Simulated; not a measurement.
Program: an electronic-structure code.

The input (input.yaml):

```yaml
crystal:
  periodic: [false, false, false]
  atoms:
    - { symbol: Ge, position_ang: [-0.008097, -0.002615, 0.065912] }
    - { symbol: O, position_ang: [-0.357685, 0.216697, 1.814941] }
    - { symbol: H, position_ang: [-0.75584, 1.105939, 1.908662] }
    - { symbol: Cl, position_ang: [2.025427, 0.121597, -0.637764] }
    - { symbol: F, position_ang: [-0.651256, 1.553592, -0.467652] }
    - { symbol: Cl, position_ang: [-1.267065, -1.355481, -1.073844] }
    - { symbol: O, position_ang: [0.716645, -1.924895, 1.175011] }
    - { symbol: Si, position_ang: [0.631583, -3.59294, 0.789223] }
    - { symbol: H, position_ang: [1.178629, -3.706147, -0.595742] }
    - { symbol: H, position_ang: [1.49719, -4.329721, 1.771931] }
    - { symbol: H, position_ang: [-0.7732, -4.113511, 0.879427] }
    - { symbol: H, position_ang: [0.419667, -1.630614, 2.062394] }
basis:
  gaussian: { orbitals: def2-SVP }
hamiltonian:
  xc: pbe
neb:
  order_check: false
  images: 6
  f_tol: 0.05
  max_iterations: 8
  climbing: false
  final_atoms:
    - { symbol: Ge, position: [0.09388688, -0.50774095, -0.0765878] }
    - { symbol: O, position: [0.55345813, 0.48434503, 1.96226331] }
    - { symbol: H, position: [-0.34533842, 0.81291019, 2.17397099] }
    - { symbol: Cl, position: [1.70546892, 0.71547335, -0.80976956] }
    - { symbol: F, position: [-1.40697333, 0.33299776, 0.31647395] }
    - { symbol: Cl, position: [-0.56101837, -1.55658875, -1.88671058] }
    - { symbol: O, position: [0.45273839, -1.88309516, 1.01529894] }
    - { symbol: Si, position: [0.38796475, -3.55536894, 0.6797914] }
    - { symbol: H, position: [1.31157871, -3.92679611, -0.44206975] }
    - { symbol: H, position: [0.85399595, -4.19606755, 1.9555996] }
    - { symbol: H, position: [-1.01372826, -3.99903998, 0.37801956] }
    - { symbol: H, position: [0.62396466, -0.37912789, 2.42621893] }
  initial_path: idpp
```

Launched with:

```bash
$ dft run input.yaml --threads 4 --pin off --max-ram 5120MiB --backend cpu --events-out ev --progress --plain --runs-dir out
```

What does the program answer?

The program refused the input.

```
Error: 12 input errors — fix all and re-run
  1. invalid value for `neb.final_atoms`: atom 0 takes position alone, and under basis.gaussian position_ang alone
  2. invalid value for `neb.final_atoms`: atom 1 takes position alone, and under basis.gaussian position_ang alone
  3. invalid value for `neb.final_atoms`: atom 2 takes position alone, and under basis.gaussian position_ang alone
  4. invalid value for `neb.final_atoms`: atom 3 takes position alone, and under basis.gaussian position_ang alone
  5. invalid value for `neb.final_atoms`: atom 4 takes position alone, and under basis.gaussian position_ang alone
  6. invalid value for `neb.final_atoms`: atom 5 takes position alone, and under basis.gaussian position_ang alone
  7. invalid value for `neb.final_atoms`: atom 6 takes position alone, and under basis.gaussian position_ang alone
  8. invalid value for `neb.final_atoms`: atom 7 takes position alone, and under basis.gaussian position_ang alone
  9. invalid value for `neb.final_atoms`: atom 8 takes position alone, and under basis.gaussian position_ang alone
 10. invalid value for `neb.final_atoms`: atom 9 takes position alone, and under basis.gaussian position_ang alone
 11. invalid value for `neb.final_atoms`: atom 10 takes position alone, and under basis.gaussian position_ang alone
 12. invalid value for `neb.final_atoms`: atom 11 takes position alone, and under basis.gaussian position_ang alone
```

Run time: the PBE/def2-SVP path search behind this (12 atoms in its input) lasted 0.04 s of wall time on 4 threads of Intel Xeon Platinum 8488C (Sapphire Rapids). The host was shared, and the program was a development build.
